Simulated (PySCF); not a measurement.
```xyz
3
charge 0 multiplicity 2, angstrom
No    0.0000    0.0000    0.1025
O     0.0000    0.0000   -1.7945
H     0.0000    0.0000    2.1385
```

Computed with PySCF, UPBE, basis No Stuttgart RSC 1997 with ECP60, O def2-SVP, H def2-SVP (scalar-relativistic core potentials, no spin–orbit coupling, density fitting).

This geometry of HNoO is a stationary point at this level.

Task: What is the point group?

Result: C∞v.

Task: Is it a minimum?

Result: No: it has 2 imaginary modes (one degenerate set), at 237i cm⁻¹ (π).

Task: Which band is strongest in the infrared?

Result: 1209 cm⁻¹ (σ+), 123 km/mol.

Task: What are the dipole moment and the gap between the highest occupied and lowest empty levels of either spin?

Result: 2.04 D and 0.98 eV.

Only a few start shapes were tried, so a lower isomer may exist. Other spin states or occupations of the open shell can lie lower. The pruned grid is coarse for the open f shell: energies are uncertain by about 2 kJ/mol and soft modes are noisy. At this level a doublet minimum of Cs symmetry lies 8 kJ/mol below this structure. Spin–orbit coupling, left out here, can matter for elements this heavy.

Time and hardware: of two timed runs behind this (inputs of 3 atoms), the shorter took 68 s of wall time and the longer 2.2 min, on 4 threads (processor not recorded).
